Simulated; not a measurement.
# Which isomer of C2H7GeNa gives these data?

These gas-phase data were calculated for one isomer of C2H7GeNa at PBE0-D3(BJ)/def2-SVP (harmonic, unscaled wavenumbers; equilibrium rotational constants with average atomic masses):

| Item | Value |
| --- | --- |
| rotational constants | 11.02, 1.56, 1.413 GHz |
| all wavenumbers above 1500 cm⁻¹ | 3140, 3112, 3106, 3054, 3028, 2006, 2001 |
| dipole moment | 7.50 D (PBE0/def2-TZVPD) |

Candidates:

(1) `C[CH2][GeH2][Na]`, a singlet
(2) `[CH3][GeH]([CH3])[Na]`, a singlet

Which candidate do the data belong to?

Candidate (1). 2 modes lie between 1900 and 2250 cm⁻¹, one for each Ge–H bond, while (2) has 1.

The same quantities for all candidates:

```
     rotational constants (GHz)               wavenumbers above 1500 cm⁻¹  dipole (D)  E above the lowest, PBE0-D3(BJ)/def2-SVP (kcal/mol)
(1)          11.02, 1.56, 1.413  3140, 3112, 3106, 3054, 3028, 2006, 2001        7.50                                                  3.9
(2)          5.074, 2.301, 1.79  3159, 3159, 3151, 3151, 3046, 3045, 1988        6.91                                                  0.0
```

Each candidate is one conformer. Programs: an electronic-structure code.

Cost: 6 timed runs behind this (inputs of 11 atoms) took 12 s to 2.7 min of wall time each (median 18 s), on 2 threads of Arm Neoverse V1. Launch command: `dft run input.yaml --threads 2 --pin off --max-ram 4350MiB --events-out events.jsonl --progress --plain --runs-dir runs`. The hosts were shared, so the times are rough. The program was a development build.
